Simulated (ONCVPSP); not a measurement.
## Bk: one change to an ONCV potential, before and after

* Element: Bk
* Generator: ONCVPSP 4.0.1
* Type: optimised norm-conserving Vanderbilt (ONCV)
* Functional: PBE
* Relativity: scalar-relativistic
* Frozen core: [Xe] 4f14 5d10
* Valence charge: 19
* Reference configuration: 5f9 6s2 6p6 6d1 7s1
* Partial waves: 6s+7s: rc 1.85 bohr, ncon 3, nbas 6, qcut 6.5 1/bohr, 2 projectors; 6p: rc 2.70 bohr, ncon 4, nbas 8, qcut 6 1/bohr, 2 projectors, debl 3.4 Ha; 6d: rc 3.05 bohr, ncon 4, nbas 7, qcut 2.9 1/bohr, 3 projectors, debl 3.3 Ha; 5f: rc 1.05 bohr, ncon 5, nbas 10, qcut 11.5 1/bohr, 1 projector
* Local potential: polynomial inside 1.05 bohr (lpopt 1, dvloc0 0 Ha)
* Core correction: polynomial model core, fcfact 0.75

Change: f: nproj 0; local potential the f channel.

Cutoffs: the cutoffs (Ha) at which the residual kinetic energy of the hardest occupied pseudo-wave falls to 1 and 0.1 mHa per electron; they do not see the model core or the augmentation charge, which bear on the density cutoff. Errors are all-electron minus pseudo energies relative to the spin-unpolarised reference configuration.

Task: What does the change do?

Result: The potential gets neither clearly harder nor softer (103 Ha and 347 Ha → 103 Ha and 347 Ha); the bound ghosts move from s to p, s; the lowest positive-energy flag moves from p at 39.3 eV to s at 131.6 eV; the errors of the 3 common tests hardly move. In the separable form a ghost depends on how the local part lies against the semilocal potential of the channel, so the choice of the local part can create or remove one.

| quantity | base | changed |
| --- | --- | --- |
| cutoff, loose | 103 Ha | 103 Ha |
| cutoff, tight | 347 Ha | 347 Ha |
| bound ghosts | s | s, p |
| GHOST(+) flags under 300 eV | p at 39.3 eV, d at 252.5 eV | s at 131.6 eV, d at 176.5 eV |
| tests with a reliable result | 3 of 4 | 3 of 4 |
| error for 5f9 6s2 6p6 6d0 7s2, meV [ΔE -3.04 eV] | +3.1 | +2.9 |
| error for 5f9 6s2 6p6 6d0 7s1, meV [ΔE 3.48 eV] | -3.2 | -3.5 |
| error for 5f8 6s2 6p6 6d1 7s2, meV [ΔE 1.17 eV] | +45 | +44 |
| s: phases at 1.88 bohr within 0.05 rad from the reference energy up to (Ha; the scan ends near 5) | to the end of the scan | 4.3 |
| p: phases at 2.74 bohr within 0.05 rad from the reference energy up to (Ha; the scan ends near 5) | n/a | 4.5 |
| d: phases at 3.09 bohr within 0.05 rad from the reference energy up to (Ha; the scan ends near 5) | to the end of the scan | to the end of the scan |
| f: phases at 1.07 bohr within 0.05 rad from the reference energy up to (Ha; the scan ends near 5) | to the end of the scan | to the end of the scan |
| rms error of d²Exc/dni dnj with the model core, mHa | 0.63 | 0.63 |

 A true bound ghost makes a file unfit for plane-wave use even where its test errors are small: the radial tests pick states by their node count and pass the ghost by.

Of two timed runs behind this, the shorter took 8.5 s of wall time and the longer 8.9 s, on one thread (processor not recorded).
